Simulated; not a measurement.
Results of a calculation; reference values are marked as such.
All-electron atom: Ra+ in [Rn] 7s1. Level of theory: scalar-relativistic Kohn-Sham, MS2 meta-GGA, spin-polarised, spherical densities, finite nucleus; open shells are filled with parallel spins first (spin-orbit coupling, left out, can overturn this in heavy ions); meta-GGA in the generalised Kohn-Sham scheme; Fermi nuclear charge, rms radius 5.7211 fm (a radial shooting solver on a logarithmic mesh with Libxc functionals).

Local quantities along the radius. ELF = 1/(1 + alpha^2) is the electron localisation function; alpha = (tau - tau_W)/tau_unif compares the Pauli kinetic energy density with that of the uniform gas (summed over spins); -r V(r) is the screened charge that the Kohn-Sham potential of spin up presents (atomic units); r v_xc is r times the local exchange-correlation potential of spin up (hartree bohr, multiplicative part alone). tau is taken from the large components.

r (bohr),ELF,alpha,-r V(r),r v_xc
0.0005686,1.000,0.01848,87.70,-0.1070
0.0007831,1.000,0.01998,87.57,-0.1270
0.001078,1.000,0.02227,87.39,-0.1540
0.001485,0.999,0.02582,87.14,-0.1896
0.002045,0.999,0.03150,86.80,-0.2349
0.002816,0.998,0.04106,86.34,-0.2914
0.003879,0.997,0.05836,85.72,-0.3604
0.005341,0.991,0.09266,84.89,-0.4456
0.007356,0.972,0.1687,83.81,-0.5575
0.01013,0.888,0.3555,82.38,-0.6574
0.01395,0.610,0.7998,80.10,-0.3376
0.01921,0.347,1.372,77.82,-0.5549
0.02646,0.432,1.146,74.71,-0.6260
0.03643,0.693,0.6649,71.07,-0.9600
0.05017,0.711,0.6377,66.28,-0.9366
0.0691,0.416,1.185,60.70,-0.9249
0.09515,0.441,1.125,54.30,-1.009
0.131,0.707,0.6436,47.44,-1.416
0.1805,0.452,1.101,39.68,-1.209
0.2485,0.399,1.227,31.90,-1.256
0.3422,0.719,0.6255,24.70,-1.734
0.4713,0.462,1.080,18.05,-1.364
0.649,0.413,1.193,12.89,-1.240
0.8938,0.656,0.7238,8.934,-1.343
1.231,0.378,1.284,5.925,-1.152
1.695,0.545,0.9129,4.019,-1.133
2.334,0.681,0.6851,2.610,-0.8317
3.215,0.281,1.598,2.067,-0.7807
4.427,0.530,0.9418,2.069,-0.9851
6.097,0.961,0.2022,1.339,-0.3259
8.396,0.996,0.06393,1.315,-0.3142
11.56,0.999,0.02507,1.110,-0.1096

On this mesh the ELF has minima near r = 0.023, 0.081, 0.21, 0.55, 1.2, 3.8 bohr, which separate the shells, and maxima near 0.043 (0.74), 0.13 (0.71), 0.34 (0.72), 0.89 (0.66), 2.0 (0.71).

Time and hardware: the calculation behind this took 0.39 s on one thread (processor not recorded).
